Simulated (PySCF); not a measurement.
Computed with PBE-D3(BJ)/def2-TZVP (PySCF 2.14.0). Isolated molecules, 0 K electronic values unless said otherwise. One relaxed conformer stands for a flexible species; it need not be the lowest. Excitations are Tamm–Dancoff values on a coarser integration grid. The basis has no diffuse functions, so Rydberg states are missing or too high.

Reference species (SMILES): `N[SiH2]N=[SiH2]` (neutral, multiplicity 1).

```
Quantity                   Value
----------------------  --------
S1 oscillator strength     0.015
S1 excitation (TDA)      3.10 eV
S1–T1 gap (TDA)          0.25 eV
HOMO                    -5.82 eV
```

Changed species: `[SiH2](N)/[SiH]=N/[H]`.

### Question
What does the change do to the S1 oscillator strength, S1 excitation (TDA), S1–T1 gap (TDA) and HOMO?

### Answer
the S1 oscillator strength falls by 0.011, to 0.004; the S1 excitation (TDA) rises by 0.53 eV, to 3.63 eV; the S1–T1 gap (TDA) increases by 0.38 eV, to 0.63 eV; the HOMO drops by 0.16 eV, to -5.98 eV.
